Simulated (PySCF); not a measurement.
**Removal energies of Ra from EOM-IP-GCCSD**

Reference: closed-shell Ra, [Rn] 7s2; one electron is removed. Calculated with PySCF 2.14, two-component X2C-1e with screened spin-orbit coupling, dyall-v3z with one added diffuse shell each of s, p, d, f type (34s30p20d14f, 322 functions); frozen [Xe] 4f14; the 294 highest virtual spinors dropped; of the others 106 kept and the rest restored at second order. No Breit or QED terms. Binding energies in eV.

```json
{"level": "7s1/2", "Koopmans": "4.522", "second order": "5.390", "EOM-CCSD": "5.314", "NIST": "5.278"}
```

Only part of the computed levels is shown.

Cost: the PySCF run behind this lasted 14 s of wall time on 8 threads of Intel Xeon 6975P-C. The host was shared with other jobs, which can slow a run. Work shared with other runs, such as the integrals, isn't counted.
